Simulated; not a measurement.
Consider the redistribution: `[SiH2]` + `C[O][Mg][OH]` → `O[SiH]` + `C[O][MgH]`.

Calculated with an electronic-structure code (gas phase, PBE0-D4/def2-TZVP geometries, no zero-point term in ΔE). CCSD(T)/CBS adds triple-zeta CCSD(T) − MP2 to the extrapolated MP2 energy (def2 sets, frozen cores). This one scheme is used for every species. DFT in def2-TZVPP. HSE06 is defined as in plane-wave codes. For Mg outer-core shells are correlated without core-valence functions, which leaves a few kJ/mol of doubt a bond. Each species was taken in one conformer, which may not be the lowest.

```csv
species,HSE06-D4 energy (Eh)
`[SiH2]`,-290.48020
`C[O][Mg][OH]`,-390.86111
`O[SiH]`,-365.73313
`C[O][MgH]`,-315.62037
```

Work out ΔE.

ΔE = (-365.73313) + (-315.62037) − (-290.48020) − (-390.86111) = -0.01219 Eh = -7.6 kcal/mol. CCSD(T)/CBS gives -4.8 kcal/mol.

Largest T1 diagnostic among the species: 0.016.

From BLYP to BHLYP (50 % exact exchange), in def2-TZVPP and without D4, ΔE moves by +1.5 kcal/mol. At CCSD(T), def2-SVP lies +2.9 kcal/mol from the extrapolated value and def2-TZVPP −1.2 kcal/mol.

Wall times of runs on species here (3 to 8 atoms): CCSD(T)/def2-SVP single point (4 runs), 0.15 to 3.7 s each; PBE0-D4/def2-TZVP vibrational analysis (4 runs), 0.9 to 79 s each. They ran on 2 to 4 threads of AMD EPYC 7R13 or Arm Neoverse V2 (where recorded). Some hosts were shared with other jobs. The program was a development build.
